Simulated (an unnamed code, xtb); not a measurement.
One start, two levels: C2H6GaN (intended: SMILES C=[C](N)[GaH2]), all coordinates scaled by 0.85.

```xyz
10

C     -1.0450     0.0994     0.4924
C     -0.0134    -0.1663     0.1784
N      0.6959    -0.9927     0.6585
Ga     0.6468     0.7554    -1.2028
H     -1.5755     0.7399     0.1092
H     -1.4056    -0.3602     1.1994
H      1.3467    -0.7828     1.2325
H      0.6129    -1.8576     0.4697
H     -0.2336     0.5876    -2.2550
H      0.9707     1.9775    -0.8824
```
Charge 0, spin multiplicity 1.

With GFN2-xTB as run in xtb the first stationary point (minimum) lies 9.74 eV below the start; the intended bonds are there; point group C1.

### Question
What does PBE0/def2-TZVP, restricted as run in the unnamed code give from the same start?

### Answer
The same connectivity: the first stationary point (minimum) lies 9.35 eV below the start; the intended bonds are there; point group C1.
Bonds (Å): C1–C2 1.345, C1–H5 1.082, C1–H6 1.089, C2–N3 1.381, C2–Ga4 1.960, N3–H7 1.005, N3–H8 1.009, Ga4–H9 1.566, Ga4–H10 1.575; angles (°): C2–C1–H5 120.8, C2–C1–H6 122.5, H5–C1–H6 116.8, C1–C2–N3 123.3, C1–C2–Ga4 116.5, N3–C2–Ga4 120.1, C2–N3–H7 117.5, C2–N3–H8 117.4, H7–N3–H8 113.5, C2–Ga4–H9 118.1, C2–Ga4–H10 119.8, H9–Ga4–H10 122.1. The multiplicity was held at 1; other spin states were not compared, and one may lie lower. Bonds are judged by distance (1.2 times the sum of covalent radii, 1.32 for bridging hydrogen, 1.5 where pieces are held stiffly; atoms across a flat four-ring of two O, N, S or halogen bridges, and doubly bridged s-block atoms, are not joined).
